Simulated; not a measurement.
The structure below was handed to an optimiser as a first guess. PbCl4, start shape: tetrahedral.

```xyz
5

Pb     0.0000     0.0000     0.0000
Cl     0.0000     0.0000     2.5094
Cl     2.3658     0.0000    -0.8365
Cl    -1.1829     2.0489    -0.8365
Cl    -1.1829    -2.0489    -0.8365
```
Charge 0, spin multiplicity 1.

Problem. Describe the outcome of relaxing it with B3LYP (VWN5)-D3(BJ)/def2-TZVP with def2 ECPs, restricted.

Solution. After 4 energy evaluations the energy has fallen by 21.89 kJ/mol and the intended bonds are there, in a shape that is tetrahedral. The end point (Td): minimum.

Final geometry:
```xyz
5

Pb     0.0000     0.0000     0.0000
Cl     0.0000     0.0000     2.4067
Cl     2.2691     0.0000    -0.8023
Cl    -1.1346     1.9651    -0.8023
Cl    -1.1346    -1.9651    -0.8023
```

Spin–orbit coupling is left out, which matters for heavy atoms. Bonds are judged by distance (1.2 times the sum of covalent radii, 1.32 for bridging hydrogen, 1.5 where pieces are held stiffly; atoms across a flat four-ring of two O, N, S or halogen bridges, and doubly bridged s-block atoms, are not joined).
